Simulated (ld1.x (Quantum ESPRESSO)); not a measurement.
# Configuration tests for Cf (Z = 98) (TM)

ld1.x (Quantum ESPRESSO) 7.5 input, shortened:

```
&input
   title='Cf', zed=98., rel=2, dft='PBESOL', iswitch=3,
   config='[Rn] 5f9 6d1 7s2 7p0', rel_dist='average'
 /
 &inputp
   pseudotype=2, tm=.true., lloc=-1, rcloc=1.95,
   nlcc=.true., new_core_ps=.true., rcore=0.90
 /
4
6S  1  0   2.00   0.00  1.45  1.45  0.0
6P  2  1   6.00   0.00  2.45  2.45  0.0
6D  3  2   1.00   0.00  2.75  2.75  0.0
5F  4  3   9.00   0.00  1.05  1.05  0.0
 &test
   configts(1)='5f9 6s2 6p6 6d1 7s2 7p0'
 /
```

Open shells are filled in proportion to 2j + 1 (rel_dist='average').

Occupied shells without a wave of their own: 7s. They enter only through the test configuration that unscreens the potential, and ld1.x also counts them in the model core charge.

Energies are relative to the spin-unpolarised reference configuration 5f9 6s2 6p6 6d1 7s2 7p0; without spin polarisation the order of configurations can differ from experiment. The frozen-core shift is the all-electron ΔE with the core orbitals held at their reference shape minus the fully relaxed ΔE.

ld1.x takes every shell without a wave as core, so the model core holds the 7s electrons as well and exchange and correlation see them twice. This cancels in the reference configuration, but the file is broken for other ones, and its errors say nothing about a proper core correction.

```tsv
valence configuration	charge	ΔE all-electron (eV)	error AE − PS (meV)	frozen-core shift (meV)
5f10 6s2 6p6 6d0 7s2 7p0	0	-4.681	-55	+26
5f10 6s2 6p6 6d0 7s1 7p0	+1	1.959	-144	+30
5f10 6s2 6p6 6d0 7s0 7p0	+2	14.221	-550	+34
5f10 6s2 6p6 6d1 7s0 7p0	+1	4.879	-136	+24
5f10 6s2 6p6 6d0 7s1 7p1	0	-1.448	-14	+29
5f9 6s2 6p6 6d0 7s0 7p0	+3	39.436	-551	+0.4
5f10 6s2 6p5 6d0 7s2 7p0	+1	25.889	-86	+36
```

A Bessel basis up to 400 Ry misses an occupied level by 0.06 Ry, so cutoffs and ghosts were not judged.

Run time: the run behind this took 11 s (wall time) on one thread (processor not recorded).
